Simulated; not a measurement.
The numbers below are computed, except where a source is named.
Sg2+, 104 electrons, occupied as [Hg] 5f14 6p5.5 6d3 7s1 7p0.5 (fractional occupations, a model configuration).

Level of theory: scalar-relativistic Kohn-Sham, OLYP, spin-polarised, spherical densities, point nucleus; open shells are filled with parallel spins first (spin-orbit coupling, left out, can overturn this in heavy ions) (a radial shooting solver on a logarithmic mesh with Libxc functionals).

Energy parts (hartree):
part                        energy
total                  -40544.7967
kinetic                 51919.1861
electron-nucleus      -106447.0278
Hartree                 14610.3540
exchange-correlation     -627.3091

Orbitals (lengths in bohr, moments of r in powers of bohr; <r^-3> diverges for s and p1/2; r(90%) holds 90 % of the orbital's charge):
[
 {"orbital": "1s up", "occ.": "1", "eigenvalue (hartree)": "-6120.118", "<r^-3>": "-", "r(90%)": "0.0204"},
 {"orbital": "1s down", "occ.": "1", "eigenvalue (hartree)": "-6120.116", "<r^-3>": "-", "r(90%)": "0.0204"},
 {"orbital": "2s up", "occ.": "1", "eigenvalue (hartree)": "-1214.295", "<r^-3>": "-", "r(90%)": "0.0716"},
 {"orbital": "2s down", "occ.": "1", "eigenvalue (hartree)": "-1214.291", "<r^-3>": "-", "r(90%)": "0.0716"},
 {"orbital": "2p up", "occ.": "3", "eigenvalue (hartree)": "-941.9178", "<r^-3>": "89400", "r(90%)": "0.0734"},
 {"orbital": "2p down", "occ.": "3", "eigenvalue (hartree)": "-941.9136", "<r^-3>": "89400", "r(90%)": "0.0734"},
 {"orbital": "3s up", "occ.": "1", "eigenvalue (hartree)": "-320.6637", "<r^-3>": "-", "r(90%)": "0.174"},
 {"orbital": "3s down", "occ.": "1", "eigenvalue (hartree)": "-320.6616", "<r^-3>": "-", "r(90%)": "0.174"},
 {"orbital": "3p up", "occ.": "3", "eigenvalue (hartree)": "-247.4584", "<r^-3>": "22980", "r(90%)": "0.189"},
 {"orbital": "3p down", "occ.": "3", "eigenvalue (hartree)": "-247.4562", "<r^-3>": "22980", "r(90%)": "0.189"},
 {"orbital": "3d up", "occ.": "5", "eigenvalue (hartree)": "-198.7016", "<r^-3>": "2180", "r(90%)": "0.179"},
 {"orbital": "3d down", "occ.": "5", "eigenvalue (hartree)": "-198.6985", "<r^-3>": "2180", "r(90%)": "0.179"},
 {"orbital": "4s up", "occ.": "1", "eigenvalue (hartree)": "-89.06333", "<r^-3>": "-", "r(90%)": "0.361"},
 {"orbital": "4s down", "occ.": "1", "eigenvalue (hartree)": "-89.05945", "<r^-3>": "-", "r(90%)": "0.361"},
 {"orbital": "4p up", "occ.": "3", "eigenvalue (hartree)": "-65.35818", "<r^-3>": "6504", "r(90%)": "0.403"},
 {"orbital": "4p down", "occ.": "3", "eigenvalue (hartree)": "-65.35427", "<r^-3>": "6504", "r(90%)": "0.403"},
 {"orbital": "4d up", "occ.": "5", "eigenvalue (hartree)": "-46.77440", "<r^-3>": "577.0", "r(90%)": "0.425"},
 {"orbital": "4d down", "occ.": "5", "eigenvalue (hartree)": "-46.76991", "<r^-3>": "577.0", "r(90%)": "0.425"},
 {"orbital": "4f up", "occ.": "7", "eigenvalue (hartree)": "-28.72012", "<r^-3>": "134.8", "r(90%)": "0.421"},
 {"orbital": "4f down", "occ.": "7", "eigenvalue (hartree)": "-28.71591", "<r^-3>": "134.8", "r(90%)": "0.421"},
 {"orbital": "5s up", "occ.": "1", "eigenvalue (hartree)": "-22.22089", "<r^-3>": "-", "r(90%)": "0.709"},
 {"orbital": "5s down", "occ.": "1", "eigenvalue (hartree)": "-22.21218", "<r^-3>": "-", "r(90%)": "0.710"},
 {"orbital": "5p up", "occ.": "3", "eigenvalue (hartree)": "-14.48122", "<r^-3>": "1771", "r(90%)": "0.821"},
 {"orbital": "5p down", "occ.": "3", "eigenvalue (hartree)": "-14.47403", "<r^-3>": "1771", "r(90%)": "0.821"},
 {"orbital": "5d up", "occ.": "5", "eigenvalue (hartree)": "-7.91199", "<r^-3>": "134.9", "r(90%)": "0.956"},
 {"orbital": "5d down", "occ.": "5", "eigenvalue (hartree)": "-7.90433", "<r^-3>": "135.0", "r(90%)": "0.955"},
 {"orbital": "5f up", "occ.": "7", "eigenvalue (hartree)": "-1.89886", "<r^-3>": "19.85", "r(90%)": "1.33"},
 {"orbital": "5f down", "occ.": "7", "eigenvalue (hartree)": "-1.87715", "<r^-3>": "20.12", "r(90%)": "1.31"},
 {"orbital": "6s up", "occ.": "1", "eigenvalue (hartree)": "-4.16435", "<r^-3>": "-", "r(90%)": "1.52"},
 {"orbital": "6s down", "occ.": "1", "eigenvalue (hartree)": "-4.12290", "<r^-3>": "-", "r(90%)": "1.51"},
 {"orbital": "6p up", "occ.": "3", "eigenvalue (hartree)": "-2.27813", "<r^-3>": "299.6", "r(90%)": "1.95"},
 {"orbital": "6p down", "occ.": "2.5", "eigenvalue (hartree)": "-2.19829", "<r^-3>": "311.2", "r(90%)": "1.92"},
 {"orbital": "6d up", "occ.": "3", "eigenvalue (hartree)": "-0.84986", "<r^-3>": "12.18", "r(90%)": "2.95"},
 {"orbital": "6d down", "occ.": "0", "eigenvalue (hartree)": "-0.74636", "<r^-3>": "11.90", "r(90%)": "3.10"},
 {"orbital": "7s up", "occ.": "1", "eigenvalue (hartree)": "-0.88313", "<r^-3>": "-", "r(90%)": "3.62"},
 {"orbital": "7s down", "occ.": "0", "eigenvalue (hartree)": "-0.80784", "<r^-3>": "-", "r(90%)": "3.78"},
 {"orbital": "7p up", "occ.": "0.5", "eigenvalue (hartree)": "-0.52659", "<r^-3>": "43.06", "r(90%)": "4.94"},
 {"orbital": "7d up", "occ.": "0", "eigenvalue (hartree)": "-0.26581", "<r^-3>": "1.505", "r(90%)": "7.92"}
]

The highest occupied level is 7p up at -14.329 eV. The configuration is held as typed, so some empty levels lie below it. The density falls to 0.001 e/bohr^3 at r = 4.24 bohr.

The calculation behind this needed 0.57 s of wall time on one thread (processor not recorded).
